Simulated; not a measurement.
Valence configurations of the dubnium ion Db+ (all share [Rn]). All-electron calculation, scalar-relativistic Kohn-Sham, PBE, spin-unpolarised, spherical densities, finite nucleus; Fermi nuclear charge, rms radius 5.96 fm (estimated from 0.836 A^(1/3) + 0.57 fm). Program: a radial shooting solver on a logarithmic mesh with Libxc functionals. Energies are relative to 5f14 6d2 7s2; eigenvalues in eV.

| valence | E (eV) | e(5f) | e(6d) | e(7p) | e(7s) |
|---|---|---|---|---|---|
| 5f14 6d2 7s2 | 0.000 | -32.314 | -10.644 | - | -13.368 |
| 5f14 6d1 7s2 7p1 | 4.643 | -35.906 | -13.102 | -7.814 | -15.173 |
| 5f12 6d2 7s2 7p2 | 67.450 | -51.173 | -18.462 | -9.318 | -18.164 |
| 5f14 6d2.5 7s1.5 | 1.395 | -31.545 | -10.195 | - | -13.064 |
| 5f12 6d3 7s1 7p2 | 67.386 | -49.164 | -17.277 | -8.983 | -17.452 |
| 5f14 6d2 7s1 7p1 | 6.879 | -34.219 | -12.119 | -7.498 | -14.526 |
| 5f14 6d1 7s1 7p2 | 12.137 | -37.760 | -14.495 | -8.592 | -16.221 |
| 5f12 6d2.5 7s1.5 7p2 | 67.359 | -50.159 | -17.865 | -9.149 | -17.807 |
| 5f12 6d3 7s0.5 7p2.5 | 71.654 | -50.048 | -17.969 | -9.351 | -17.958 |
| 5f13 6d3 7s2 | 23.906 | -37.921 | -11.916 | - | -13.966 |

NIST lists [Rn] 5f14 6d2 7s2 as the ground configuration; this level of theory agrees among the configurations tried. The energies are those of spherical spin-averaged densities, not of single terms.

Timing: 10 timed runs behind this needed 0.19 to 0.2 s of wall time each (median 0.19 s), on one thread (processor not recorded).
